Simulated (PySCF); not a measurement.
Bonds: In1-F4 1.970 Å. In1 carries H2, H3.

Geometry: PBE0-D3(BJ)/def2-SVP; GIAO absolute shieldings from PySCF 2.14.0 with density-fitted response routines, gas phase, scalar relativity only through the core potential, averaged over equivalent atoms.

At PBE0/pcSseg-1 (def2-TZVP on In) (77 basis functions, 2.3 s wall time on 1 thread of an Arm Neoverse V1, shared host):
| atoms | σ (ppm) |
| --- | --- |
| H2/H3 | 25.21 |
| F4 | 289.8 |

**Question.** Estimate the result of repeating the calculation with KT2/pcSseg-1 (def2-TZVP on In).

**Answer.** 
| atoms | σ at KT2/pcSseg-1 (def2-TZVP on In) | change |
| --- | --- | --- |
| H2/H3 | 24.79 | -0.42 |
| F4 | 226.2 | -63.6 |

The largest change is at F4 (fluorine bonded to In). Cost: 77 basis functions, 3.3 s wall time on 1 thread of an Arm Neoverse V1, shared host.

In is described by an effective core potential, so it has no shielding of its own here; spin–orbit effects on the atoms bonded to it, which can be large, are absent, and the values of these neighbours are rough.
